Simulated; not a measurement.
All-electron atom: neutral bohrium in [Rn] 5f14 6d5 6f2 (not the ground configuration). All-electron calculation, Dirac Kohn-Sham, LDA (Slater exchange, Perdew-Wang correlation), spin-unpolarised, spherical densities, finite nucleus; open shells fill j = l - 1/2 first; Fermi nuclear charge, rms radius 5.97 fm (estimated from 0.836 A^(1/3) + 0.57 fm). Program: a radial shooting solver on a logarithmic mesh with Libxc functionals.

Spin-orbit splittings of the eigenvalues, e(l+1/2) - e(l-1/2), with zeta = 2 splitting/(2l+1) and mean radii in bohr:

| shell | occ. | splitting (eV) | zeta (eV) | <r> j=l-1/2 | <r> j=l+1/2 |
|---|---|---|---|---|---|
| 2p | 6 | 8381 | 5588 | 0.03456 | 0.04706 |
| 3p | 6 | 2005 | 1337 | 0.1075 | 0.1298 |
| 3d | 10 | 362.2 | 144.9 | 0.1109 | 0.1171 |
| 4p | 6 | 560.6 | 373.8 | 0.2447 | 0.2862 |
| 4d | 10 | 94.83 | 37.93 | 0.2782 | 0.2895 |
| 4f | 14 | 27.34 | 7.812 | 0.2696 | 0.2750 |
| 5p | 6 | 155.0 | 103.3 | 0.5075 | 0.5919 |
| 5d | 10 | 22.44 | 8.977 | 0.6344 | 0.6614 |
| 5f | 14 | 4.094 | 1.170 | 0.8223 | 0.8448 |
| 6p | 6 | 27.72 | 18.48 | 1.147 | 1.402 |
| 6d | 5 | 1.873 | 0.7490 | 1.957 | 2.090 |
| 6f | 2 | 0.002157 | 0.0006163 | 10.31 | 10.34 |
| 7p | 0 | 2.952 | 1.968 | 3.158 | 3.890 |

The run behind this took 0.32 s on one thread (processor not recorded).
